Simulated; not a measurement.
Cost and result up the ladder for Ag(CO)Me (C₂H₃AgO) (7 atoms). Total charge 0; singlet. Geometry: PBE-D4/def2-SVP.

```xyz
7

Ag    0.0707    0.1257    0.5983
C     0.3162    0.5480    2.5574
O     0.4594    0.7905    3.6661
C    -0.1763   -0.3046   -1.4175
H    -0.5055   -1.3546   -1.5601
H     0.7751   -0.1646   -1.9712
H    -0.9396    0.3597   -1.8729
```

The program on 4 threads of Intel Xeon on a shared host. Times are rough, and most runs start from the orbitals of an earlier one. CAM-B3LYP-D4/def2-TZVP serves as the yardstick here, not as an exact answer. Differences are given only for rows in sets of like size (and for xTB, whose basis is part of the method), since another set adds its own error. Binding counts from free atoms at the same level (Ag doublet, C triplet, O triplet, H doublet; other spins of the atoms weren't run), without zero-point energy or a counterpoise term.

In the def2 sets Ag takes a core potential; there is no spin–orbit coupling. Correlated methods freeze 3 core orbitals; core or outer-core shells of Ag are correlated, in sets that lack core-valence functions.

Correlated methods converge slowly with the basis.

```json
{"level": "PBE-D4/def2-SVP", "functions": "88", "wall time": "1.2 s", "binding energy per atom (eV)": "4.06", "difference from CAM-B3LYP-D4/def2-TZVP (eV)": "–", "remarks": "–"}
{"level": "PBE0-D4/def2-SVP", "functions": "88", "wall time": "1.4 s", "binding energy per atom (eV)": "3.90", "difference from CAM-B3LYP-D4/def2-TZVP (eV)": "–", "remarks": "–"}
{"level": "PBE0-D4/def2-TZVP", "functions": "151", "wall time": "2.3 s", "binding energy per atom (eV)": "3.88", "difference from CAM-B3LYP-D4/def2-TZVP (eV)": "-0.01", "remarks": "–"}
{"level": "PBE-D4/def2-TZVPD", "functions": "181", "wall time": "2.5 s", "binding energy per atom (eV)": "4.04", "difference from CAM-B3LYP-D4/def2-TZVP (eV)": "0.15", "remarks": "–"}
{"level": "PBE-D4/def2-TZVP (with forces)", "functions": "151", "wall time": "2.5 s", "binding energy per atom (eV)": "4.04", "difference from CAM-B3LYP-D4/def2-TZVP (eV)": "0.15", "remarks": "–"}
{"level": "BHLYP-D4/def2-TZVP", "functions": "151", "wall time": "2.7 s", "binding energy per atom (eV)": "3.66", "difference from CAM-B3LYP-D4/def2-TZVP (eV)": "-0.22", "remarks": "–"}
{"level": "PBE0-D4/def2-TZVPD", "functions": "181", "wall time": "3.1 s", "binding energy per atom (eV)": "3.88", "difference from CAM-B3LYP-D4/def2-TZVP (eV)": "-0.01", "remarks": "–"}
{"level": "r2SCAN-D4/def2-TZVP", "functions": "151", "wall time": "3.2 s", "binding energy per atom (eV)": "3.92", "difference from CAM-B3LYP-D4/def2-TZVP (eV)": "0.04", "remarks": "–"}
{"level": "CAM-B3LYP-D4/def2-TZVP", "functions": "151", "wall time": "3.2 s", "binding energy per atom (eV)": "3.88", "difference from CAM-B3LYP-D4/def2-TZVP (eV)": "0.00", "remarks": "–"}
{"level": "MP2/def2-TZVP", "functions": "151", "wall time": "3.8 s", "binding energy per atom (eV)": "3.92", "difference from CAM-B3LYP-D4/def2-TZVP (eV)": "0.04", "remarks": "test for broken spin undecided"}
{"level": "r2SCAN0-D4/def2-TZVP", "functions": "151", "wall time": "3.8 s", "binding energy per atom (eV)": "3.79", "difference from CAM-B3LYP-D4/def2-TZVP (eV)": "-0.10", "remarks": "–"}
{"level": "r2SCAN-D4/def2-TZVPD", "functions": "181", "wall time": "3.9 s", "binding energy per atom (eV)": "3.92", "difference from CAM-B3LYP-D4/def2-TZVP (eV)": "0.04", "remarks": "–"}
{"level": "r2SCANh-D4/def2-TZVP", "functions": "151", "wall time": "4 s", "binding energy per atom (eV)": "3.87", "difference from CAM-B3LYP-D4/def2-TZVP (eV)": "-0.02", "remarks": "–"}
{"level": "CCSD(T)/def2-TZVPP", "functions": "191", "wall time": "1.9 min", "binding energy per atom (eV)": "3.81", "difference from CAM-B3LYP-D4/def2-TZVP (eV)": "-0.07", "remarks": "test for broken spin undecided"}
```
